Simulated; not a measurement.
The numbers below are computed, except where a source is named.
Coulomb parameter of the 5f shell of the protactinium ion Pa+ in the model configuration [Rn] 5f0.5 6d1.5 7s2, as a second difference U = [E(n + 0.25) + E(n - 0.25) - 2 E(n)] / (0.25)^2 with all orbitals relaxed. "Bare": the charge of the atom changes with n. "Screened": the 6d shell takes up the change at fixed total charge, which measures U(5f,5f) + U(6d,6d) - 2 U(5f,6d). Code: a radial shooting solver on a logarithmic mesh with Libxc functionals. Model: scalar-relativistic Kohn-Sham, PBE, spin-unpolarised, spherical densities, point nucleus.

| case | configuration | E - E(n) (eV) |
|---|---|---|
| start | [Rn] 5f0.5 6d1.5 7s2 | 0.000 |
| bare +0.25 | [Rn] 5f0.75 6d1.5 7s2 | -3.224 |
| bare -0.25 | [Rn] 5f0.25 6d1.5 7s2 | 3.957 |
| screened +0.25 | [Rn] 5f0.75 6d1.25 7s2 | -0.959 |
| screened -0.25 | [Rn] 5f0.25 6d1.75 7s2 | 1.104 |

U(bare) = 11.727 eV, U(screened by 6d) = 2.319 eV, against the Slater integral F0(5f,5f) = 17.505 eV with frozen orbitals.

Time and hardware: 5 timed runs behind this needed 0.19 to 0.21 s of wall time each (median 0.2 s), on one thread (processor not recorded).
